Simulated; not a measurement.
The same group exchange along the group B, Al, In.

Calculated with an electronic-structure code (gas phase, PBE0-D4/def2-TZVP geometries, no zero-point term in ΔE). CBS: MP2 limit from def2 TZ/QZ plus the TZ coupled-cluster correction, frozen cores. This one scheme is used for every species. DFT in def2-TZVPP. B3LYP here is the variant with VWN-RPA as its local correlation; programs differ in this. def2 core potentials past Kr. For In outer-core shells are correlated without core-valence functions, which leaves a few kJ/mol of doubt a bond. Each species was taken in one conformer, which may not be the lowest.

```
                                                   reaction  ωB97X-V (kJ/mol)  HF/CBS(def2) (kJ/mol)  B3LYP-D4 (kJ/mol)  CCSD(T)/CBS(def2) (kJ/mol)
                        `CBS` + `CNCSS` → `CB(S)S` + `CNCS`               -78                    -85                -70                         -80
`[CH3][AlH][SH]` + `CNCSS` → `[CH3][Al]([SH])[SH]` + `CNCS`              -122                   -139               -115                        -127
`[CH3][InH][SH]` + `CNCSS` → `[CH3][In]([SH])[SH]` + `CNCS`              -102                   -124                -96                        -109
```

Largest T1 diagnostic: 0.013, for `[CH3][InH][SH]`.

Wall-clock times of runs on species here (8 to 12 atoms): PBE0-D4/def2-TZVPP single point (8 runs), 2.2 to 4.1 s each; PBE0-D4/def2-TZVP vibrational analysis (5 runs), 62 s to 2.8 min each. They ran on 2 to 4 threads of various AMD EPYC, Arm Neoverse and Intel Xeon processors (where recorded). Some hosts were shared, and the program was a development build.
